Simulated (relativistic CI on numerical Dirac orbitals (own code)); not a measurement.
## Calculated levels, Bk52+

Calculated at this level of theory: Dirac-Coulomb-Breit CI, orbitals from a KLI potential per configuration, model QED, unscaled Slater integrals (own radial code, finite nucleus).

Configuration list (outside the closed core [Ar] 3d10): 4s²4p⁶4d⁹, 4s²4p⁶4d⁸4f, 4s²4p⁵4d¹⁰, 4s²4p⁵4d⁹4f, 4s4p⁶4d¹⁰, 4s4p⁶4d⁹4f, 4s²4p⁶4d⁸5s, 4s²4p⁶4d⁷4f5s, 4s²4p⁶4d⁸5p, 4s²4p⁶4d⁸5d, 4s²4p⁵4d⁹5s. Double excitations out of closed p, d and f shells are left out; levels of such configurations are missing from the list, as are those of other unlisted configurations, and high levels can miss mixing partners.

The lowest level is 4s²4p⁶4d⁹ ²D5/2, with 100 % of that term; Hund's rules for 4s²4p⁶4d⁹ give ²D with J = 5/2, in agreement.

```tsv
No.	Configuration	Term	J	E (eV)	%	Next component (%)	Landé g
1	4s²4p⁶4d⁹	²D	5/2	0.000	100		1.192
2	4s²4p⁶4d⁹	²D	3/2	72.453	100		0.790
3	4s²4p⁶4d⁸4f	²F°	5/2	302.714	28	27 ⁴F°	1.134
4	4s²4p⁶4d⁸4f	⁴P°	3/2	304.626	34	20 ⁴D°	1.466
5	4s²4p⁶4d⁸4f	⁴F°	7/2	305.703	41	18 ²G°	1.151
6	4s²4p⁶4d⁸4f	²I°	13/2	308.871	45	32 ⁴I°	1.065
7	4s²4p⁶4d⁸4f	⁴G°	9/2	310.348	34	21 ²H°	1.103
8	4s²4p⁶4d⁸4f	²F°	5/2	310.666	38	19 ⁴D°	1.098
9	4s²4p⁶4d⁸4f	⁴H°	11/2	312.408	37	29 ²H°	1.094
10	4s²4p⁶4d⁸4f	²G°	7/2	315.520	34	23 ⁴F°	1.071
11	4s²4p⁶4d⁸4f	²D°	3/2	316.462	48	23 ⁴D°	0.911
12	4s²4p⁶4d⁸4f	²H°	9/2	319.343	37	24 ²G°	1.026
13	4s²4p⁶4d⁸4f	²P°	1/2	320.309	50	46 ⁴D°	0.415
14	4s²4p⁶4d⁸4f	⁴I°	15/2	327.021	83	17 ²K°	1.170
15	4s²4p⁶4d⁸4f	²P°	1/2	327.519	47	30 ²S°	1.288
16	4s²4p⁶4d⁸4f	²G°	9/2	328.272	53	31 ⁴F°	1.154
17	4s²4p⁵4d¹⁰	²P°	3/2	329.321	40	31 4s²4p⁶4d⁸4f ²P°	1.225
18	4s²4p⁶4d⁸4f	²F°	5/2	329.999	50	22 ⁴G°	0.907
19	4s²4p⁶4d⁸4f	⁴H°	13/2	330.382	69	28 ²I°	1.173
20	4s²4p⁶4d⁸4f	²F°	7/2	333.270	49	23 ⁴D°	1.141
21	4s²4p⁶4d⁸4f	²H°	11/2	333.894	46	45 ⁴G°	1.155
22	4s²4p⁶4d⁸4f	²G°	9/2	339.601	45	37 ⁴F°	1.152
23	4s²4p⁶4d⁸4f	²D°	5/2	342.931	46	27 ²F°	1.107
24	4s²4p⁶4d⁸4f	⁴G°	11/2	342.965	50	41 ²H°	1.158
25	4s²4p⁶4d⁸4f	²D°	3/2	345.625	36	35 ²P°	1.160
26	4s²4p⁶4d⁸4f	⁴G°	7/2	351.097	25	24 ²G°	1.082
27	4s²4p⁶4d⁸4f	²F°	5/2	351.736	26	21 ⁴F°	1.125
28	4s²4p⁵4d¹⁰	²P°	3/2	352.481	36	15 4s²4p⁶4d⁸4f ²D°	1.350
29	4s²4p⁶4d⁸4f	²F°	7/2	353.268	50	23 ⁴D°	1.147
30	4s²4p⁶4d⁸4f	⁴F°	3/2	372.123	76	13 ²D°	0.540
```

Energies count from the lowest computed level; ° marks odd parity.

The mean weight of the leading LS term, summed over parents, in these 30 levels is 48 %, and that of the leading jj configuration (from the same eigenvectors) 92 %, so jj coupling describes them better and the LS labels are nominal.

At this charge energies of transitions that change n are usually good to better than 1 %, and those within a shell (Δn = 0) to a few per cent.

LS names give the leading component of a level, which can be under half, so a name can repeat, a term be missing and a line seem to break the LS rules.

The calculation behind this took 0.8 s (wall time) on one thread of Arm Neoverse V1. The host was shared with other jobs.
